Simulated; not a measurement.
Species: the thorium ion Th+. Configuration: [Rn] 6d1 7s2. All-electron calculation, scalar-relativistic Kohn-Sham, PBEsol, spin-unpolarised, spherical densities, point nucleus; hard spherical wall at 7 bohr. Program: a radial shooting solver on a logarithmic mesh with Libxc functionals.

Radial electron density D(r) = 4 pi r^2 rho(r):

r (bohr),D(r) (e/bohr)
0.001587,35.75
0.00215,50.94
0.002891,69.42
0.003887,90.32
0.005268,111.0
0.007083,125.3
0.009599,128.8
0.01291,121.4
0.01749,113.6
0.02352,123.5
0.03187,154.7
0.04285,175.7
0.05807,157.9
0.07807,138.7
0.1058,161.1
0.1423,157.4
0.1913,107.9
0.2592,111.4
0.3485,110.6
0.4723,58.71
0.635,37.97
0.8606,28.08
1.157,14.40
1.568,8.538
2.108,4.691
2.857,2.088
3.842,1.015
5.207,0.2470

D(r) has 4 maxima, at r = 0.00893, 0.0435, 0.121, 0.302 bohr, and minima at 0.0179, 0.0775, 0.216 bohr, inside which lie 1.85, 10.91, 30.05 electrons.

The run behind this took 0.18 s (wall time) on one thread (processor not recorded).
